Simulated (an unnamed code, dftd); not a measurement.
Species: NCO, charge 0, doublet. NCO (SMILES C(=[N])=O, doublet).
B3LYP-D3(BJ)/def2-TZVP minimum from the unnamed code:
```xyz
3

N      0.0000     0.0000    -1.2622
C      0.0000     0.0000    -0.0406
O      0.0000     0.0000     1.1348
```
Charge 0, spin multiplicity 2.

Quantity: enthalpy of formation at 298 K (by atomisation, with harmonic B3LYP-D3(BJ) thermal terms and the atoms' measured values of the G2/97 table; no spin-orbit terms), in kcal/mol. Radicals and triplets start from unrestricted determinants; spin-orbit coupling is neglected. Correlated methods leave the cores frozen. Rows without X2C or -DK are non-relativistic. CBS(X,Y): correlation extrapolated as X^-3, Hartree-Fock from the larger set (Q,5: extrapolated as (X+1)exp(-9√X)). A bracket is a step between two methods taken in the basis named. Functionals run without relativity, which enters their misses. 'core' is core correlation in cc-pwCVTZ, 'X2C' scalar relativity in cc-pVTZ-DK, both at CCSD(T). The UHF reference of CNO ([N]=C=O, doublet) is spin-contaminated (<S^2> up to 0.10 over the pure value in the sets run).

Compared with CCSD(T)/CBS(cc-pVQZ,cc-pV5Z) + [CCSDT(Q) - CCSD(T)]/cc-pVTZ + [CCSDTQ - CCSDT(Q)]/cc-pVDZ + core + X2C (unnamed code): 30.4 kcal/mol.

Costs are rough ratios of core time, to one figure, on one kind of shared machine, summed over the single points of the molecules; atoms, geometries and frequencies are left out. The first row took roughly 4 core seconds; short runs hold start-up time.

```json
[
 {"level": "B3LYP-D3(BJ)/def2-TZVPD", "program": "unnamed code + dftd3", "cost relative to the first row": "1"},
 {"level": "PBE-D3(BJ)/def2-TZVPD", "program": "unnamed code + dftd3", "cost relative to the first row": "1"},
 {"level": "CAM-B3LYP/def2-TZVPD", "program": "unnamed code", "cost relative to the first row": "1"},
 {"level": "CCSDT(Q)/cc-pVDZ", "program": "unnamed code", "cost relative to the first row": "20"},
 {"level": "CCSD(T)/CBS(cc-pVTZ,cc-pVQZ) + core + X2C", "program": "unnamed code", "cost relative to the first row": "60"},
 {"level": "CCSDTQ/cc-pVDZ", "program": "unnamed code", "cost relative to the first row": "2000"}
]
```

Q: Among the rows that cost no more than CCSDT(Q)/cc-pVDZ, which comes nearest?

A: CAM-B3LYP/def2-TZVPD.
| level | difference (kcal/mol) |
|---|---|
| B3LYP-D3(BJ)/def2-TZVPD | -6.8 |
| PBE-D3(BJ)/def2-TZVPD | -32.8 |
| CAM-B3LYP/def2-TZVPD | -4.6 |
| CCSDT(Q)/cc-pVDZ | 34.8 |
| CCSD(T)/CBS(cc-pVTZ,cc-pVQZ) + core + X2C | 1.0 |
| CCSDTQ/cc-pVDZ | 35.0 |
